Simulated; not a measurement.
Reactions of `C#C[SiH](Cl)Cl`.

Isolated molecules relaxed with PBE0-D4/def2-TZVP; ΔE leaves out vibrations. CCSD(T)/CBS adds triple-zeta CCSD(T) − MP2 to the extrapolated MP2 energy (def2 sets, frozen cores). This one scheme is used for every species, atoms too. DFT in def2-TZVPP. Open shells (•) are unrestricted, without spin–orbit coupling. Bonds to Ge, Sc are less sure, by a few kJ/mol each and by 10 to 20 or more in all where they break to atoms, as the def2 sets lack core-valence functions. Scalar relativity is left out up to krypton. Each species was taken in one conformer, which may not be the lowest.

```tsv
reaction	CCSD(T)/CBS(def2) (eV)
`C#C[SiH](Cl)Cl` → `ClC1=C(Cl)[SiH2]1`	?
`C#C[SiH](Cl)Cl` + CH₃OH → `C#C[SiH](Cl)OC` + HCl	-0.16
`C#C[SiH](Cl)Cl` → H• + `C#C[Si](Cl)Cl`•	4.26
`C#C[SiH](Cl)Cl` + `C=C[SiH2]N` → `C=C[SiH2]N[SiH](Cl)Cl` + acetylene	-0.47
`C#C[SiH](Cl)Cl` + `CS[SiH2]O` → `CS[SiH](Cl)Cl` + `C#C[SiH2]O`	-0.02
`C#C[SiH](Cl)Cl` + `[SiH3]O[SiH](Cl)O[SiH3]` → `C#C[Si](Cl)(Cl)Cl` + `[SiH3]O[SiH2]O[SiH3]`	0.24
`C#C[SiH](Cl)Cl` + `N=CO` → `C#COC=N` + dichlorosilane	?
`C#C[SiH](Cl)Cl` + `F[Si](F)(F)[AlH2]` → `F[Si](F)(F)[SiH](Cl)Cl` + `C#[C][AlH2]`	?
`C#C[SiH](Cl)Cl` + `O[CH]([SiH3])[GeH3]` → `C#C[SiH]([SiH3])Cl` + `O[CH](Cl)[GeH3]`	1.34
`C#C[SiH](Cl)Cl` + `C[O][Sc]([F])[F]` → `C#C[SiH](Cl)OC` + `[F][Sc]([F])[Cl]`	-0.47
```

Q: Fill in the missing values. (Best estimate.)

A: the program gave: `C#C[SiH](Cl)Cl` → `ClC1=C(Cl)[SiH2]1`: +3.49 eV; `C#C[SiH](Cl)Cl` + `N=CO` → `C#COC=N` + dichlorosilane: +1.60 eV; `C#C[SiH](Cl)Cl` + `F[Si](F)(F)[AlH2]` → `F[Si](F)(F)[SiH](Cl)Cl` + `C#[C][AlH2]`: -0.14 eV.

Largest T1 diagnostic: 0.019, for `C#C[Si](Cl)Cl`•.

Wall-clock times of runs on species here (2 to 14 atoms): PBE0-D4/def2-TZVPP single point (26 runs), 0.2 to 14 s each on 2 to 4 threads, plus one NVIDIA H100 GPU for 4 of the runs; PBE0-D4/def2-TZVP vibrational analysis (22 runs), 1.5 s to 8.4 min each on 2 to 4 threads, plus one NVIDIA H100 GPU for one of the runs. They ran on various AMD EPYC and Arm Neoverse processors (where recorded). Some hosts and some GPUs were shared, and the program was a development build.
